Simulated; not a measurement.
Reactions of CH$_{7}$FSi$_{2}$, SMILES `F[SiH2]C[SiH3]`.

Gas-phase electronic energies from the program, PBE0-D4/def2-TZVP geometries. CCSD(T)/CBS adds triple-zeta CCSD(T) − MP2 to the extrapolated MP2 energy (def2 sets, frozen cores). This one scheme is used for every species, atoms too. No spin–orbit coupling; open shells (•) take unrestricted orbitals. Spin–orbit coupling would lower the free atoms: a little for F. One conformer a species, not always the lowest. Close contacts that the SMILES don't draw, and that count in the energies: S···Al 2.54 Å in `[AlH2][O]CS`; S···Al 2.50 Å in `[AlH2][O]CS[SiH3]`.

Question: Order these by ΔE at CCSD(T)/CBS, lowest first. (An estimate is asked.)
A. `F[SiH2]C[SiH3]` + H₂ → `C[SiH2]F` + SiH₄
B. `F[SiH2]C[SiH3]` → `C[SiH](F)[SiH3]`
C. `F[SiH2]C[SiH3]` + `BNC` → `BN(C)[SiH2]F` + `C[SiH3]`
D. `F[SiH2]C[SiH3]` + F• → `F[SiH2]C[SiH2]`• + H–F
E. `F[SiH2]C[SiH3]` + `C=C[SiH2]O` → `C=C[SiH2]O[SiH2]F` + `C[SiH3]`
F. `F[SiH2]C[SiH3]` + `[AlH2][O]CS` → `[AlH2][O]CS[SiH3]` + `C[SiH2]F`

Answer: D (-184.9 kJ/mol), E (-122.3 kJ/mol), F (-55.4 kJ/mol), C (-44.6 kJ/mol), A (-18.2 kJ/mol), B (+10.1 kJ/mol).

Largest T1 diagnostic: 0.013, for `[AlH2][O]CS[SiH3]`.

Wall times of runs on species here: PBE0-D4/def2-TZVP vibrational analysis (11 runs), 0.15 s to 4 min each. They ran on 2 to 4 threads of various AMD EPYC, Arm Neoverse and Intel Xeon processors (where recorded), plus one NVIDIA H100 GPU for one of the runs. Some shared hosts and GPUs; development build.
